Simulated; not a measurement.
Ho IV, configuration [Xe] 4f9 5d1 (not the ground configuration).

All-electron calculation, scalar-relativistic Kohn-Sham, BLYP, spin-polarised, spherical densities, finite nucleus; open shells are filled with parallel spins first (spin-orbit coupling, left out, can overturn this in heavy ions); Fermi nuclear charge, rms radius 5.2022 fm. Program: a radial shooting solver on a logarithmic mesh with Libxc functionals.

Energy parts (hartree):
total: -12614.1409
kinetic: 13640.3829
electron-nucleus: -30816.6129
Hartree: 4831.9078
exchange-correlation: -269.8186

Orbitals (lengths in bohr, moments of r in powers of bohr):
\begin{tabular}{lrrr}
orbital & occ. & eigenvalue (hartree) & <r^2> \\ \hline
1s up & 1 & -2040.828 & 0.0005882 \\
1s down & 1 & -2040.828 & 0.0005882 \\
2s up & 1 & -342.6366 & 0.009171 \\
2s down & 1 & -342.6328 & 0.009170 \\
2p up & 3 & -303.7622 & 0.007441 \\
2p down & 3 & -303.7594 & 0.007440 \\
3s up & 1 & -77.78334 & 0.06044 \\
3s down & 1 & -77.70009 & 0.06036 \\
3p up & 3 & -65.90187 & 0.06077 \\
3p down & 3 & -65.81882 & 0.06068 \\
3d up & 5 & -50.79970 & 0.05079 \\
3d down & 5 & -50.73537 & 0.05068 \\
4s up & 1 & -16.65703 & 0.3024 \\
4s down & 1 & -16.47673 & 0.3026 \\
4p up & 3 & -12.73327 & 0.3416 \\
4p down & 3 & -12.55643 & 0.3421 \\
4d up & 5 & -7.42891 & 0.4055 \\
4d down & 5 & -7.25628 & 0.4072 \\
4f up & 7 & -1.61783 & 0.7020 \\
4f down & 2 & -1.45903 & 0.7407 \\
5s up & 1 & -3.13069 & 1.693 \\
5s down & 1 & -3.03839 & 1.720 \\
5p up & 3 & -2.15265 & 2.277 \\
5p down & 3 & -2.07647 & 2.328 \\
5d up & 1 & -1.00544 & 4.641 \\
5d down & 0 & -0.95799 & 4.903 \\
\end{tabular}

The highest occupied level is 5d up at -27.359 eV. The electron density at the nucleus is 8.477e+05 e/bohr^3 (large components only). Summed over all electrons, <r^2> = 36.04 bohr^2, which gives a Langevin (diamagnetic) susceptibility term of -28.5 x 10^-6 cm^3/mol. The spin density at the nucleus is -2.08 e/bohr^3 (1s 0.00, 2s -1.32, 3s -15.67, 4s 4.36, 5s 10.55).

The calculation behind this took 0.25 s of wall time on one thread (processor not recorded).
